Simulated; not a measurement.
Program: an electronic-structure code. Geometries: PBE0-D4/def2-TZVP. ΔE: electronic, gas phase. CBS: MP2 limit from def2 TZ/QZ plus the TZ coupled-cluster correction, frozen cores. This one scheme is used for every species. Functionals use def2-TZVPP. For Ga, Se outer-core shells are correlated without core-valence functions, which leaves a few kJ/mol of doubt a bond. Scalar relativity is left out up to krypton. One conformer a species, not always the lowest.

Reaction (ligand exchange at a Ga–O bond): `C[O][Ga]([F])[F]` + `C[SeH]` → `C[Se][Ga]([F])[F]` + CH₃OH

`C[O][Ga]([F])[F]`:

```xyz
8

C    -0.443   -1.173   -0.220
O     0.729   -0.391   -0.069
Ga    0.674    1.329    0.250
F    -0.837    2.176    0.402
F     2.123    2.256    0.429
H    -0.443   -1.965    0.534
H    -0.438   -1.636   -1.211
H    -1.366   -0.595   -0.114
```

`C[SeH]`:

Cartesian coordinates in Å:
```
C -0.430 -0.176 -0.286
Se 1.467 0.101 0.061
H -0.875 -0.794 0.491
H -0.487 -0.700 -1.239
H -0.948 0.777 -0.368
H 1.273 0.792 1.342
```

`C[Se][Ga]([F])[F]`:

```xyz
8

C     0.877   -1.158    0.062
Se   -0.828   -0.742    0.945
Ga   -1.133    1.317    0.012
F     0.045    1.996   -1.084
F    -2.503    2.348    0.307
H     1.604   -0.372    0.245
H     1.215   -2.088    0.516
H     0.724   -1.300   -1.004
```

CH₃OH:

```xyz
6

C     0.356    0.012    0.015
O    -0.946   -0.375    0.391
H     1.046   -0.486    0.696
H     0.512    1.094    0.102
H     0.605   -0.297   -1.008
H    -1.573    0.053   -0.196
```

| species | LDA (SPW92) energy (Eh) |
| --- | --- |
| `C[O][Ga]([F])[F]` | -2234.70788 |
| `C[SeH]` | -2438.25205 |
| `C[Se][Ga]([F])[F]` | -4558.14912 |
| CH₃OH | -114.83507 |

**Question.** Work out ΔE.

**Answer.** ΔE = (-4558.14912) + (-114.83507) − (-2234.70788) − (-2438.25205) = -0.02426 Eh = -0.66 eV. CCSD(T)/CBS gives -0.63 eV.

Largest T1 diagnostic among the species: 0.014.

Leaving LDA and LC-ωPBE aside and taking each functional with its dispersion term where it has one, the values, not all of them listed here, spread over 0.13 eV, from HSE06-D4 to B2PLYP. At CCSD(T), def2-SVP lies +0.20 eV from the extrapolated value and def2-TZVPP +0.09 eV.

Wall-clock times of runs on species here (6 to 8 atoms): PBE0-D4/def2-TZVPP single point (4 runs), 1.2 to 7 s each on 2 to 4 threads; LC-wPBE/def2-TZVPP single point (2 runs), 3.4 to 6.5 s each on 4 threads; CCSD(T)/def2-SVP single point (4 runs), 0.55 to 17 s each on 2 to 4 threads; PBE0-D4/def2-TZVP relaxation (4 runs), 6 s to 2 min each on 2 to 4 threads; CCSD(T)/def2-TZVPP single point (4 runs), 6.5 s to 5 min each on 2 to 4 threads; PBE0-D4/def2-TZVP vibrational analysis (4 runs), 29 s to 5.2 min each on 2 to 4 threads. The processor was Arm Neoverse V1 (where recorded). Some hosts were shared with other jobs. The program was a development build.
